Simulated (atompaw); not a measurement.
**PBE PAW (atompaw) dataset for astatine, scalar-relativistic all-electron reference.**

* Element: astatine
* Generator: atompaw 4.2.0.5
* Type: PAW
* Functional: PBE
* Relativity: scalar-relativistic
* Frozen core: [Xe] 4f14 5d10
* Valence charge: 7
* Reference configuration: 6s2 6p4 (charge +1)
* Partial waves: 6s (bound): rc 1.65 bohr; 6s channel at -1.35 Ry: rc 1.95 bohr; 6p (bound): rc 1.95 bohr; 6p channel at 0.7 Ry: rc 1.95 bohr
* Local potential: troulliermartins scheme with l = 2 at -0.5 Ry, radius 1.80 bohr
* Core correction: smooth core density matched at 1.45 bohr
* Augmentation charge: besselshape compensation charge, radius 1.60 bohr; PAW radius 1.95 bohr; waves and projectors: custom polynom gramschmidtortho

All-electron outer shells of the reference configuration (PBE, scalar-relativistic, ld1.x):

```
shell  level (eV)  outermost node (bohr)  outermost maximum (bohr)
   6s      -27.87                   0.93                      1.70
   6p      -14.47                   1.07                      2.13
```

Is a potential produced?

No. atompaw 4.2.0.5 stopped with "atompaw: The overlap operator has at least one negative eigenvalue!": the overlap operator built from these waves and projectors is not positive definite.

Cost: the atompaw run behind this lasted 5.9 s of wall time on one thread (processor not recorded).
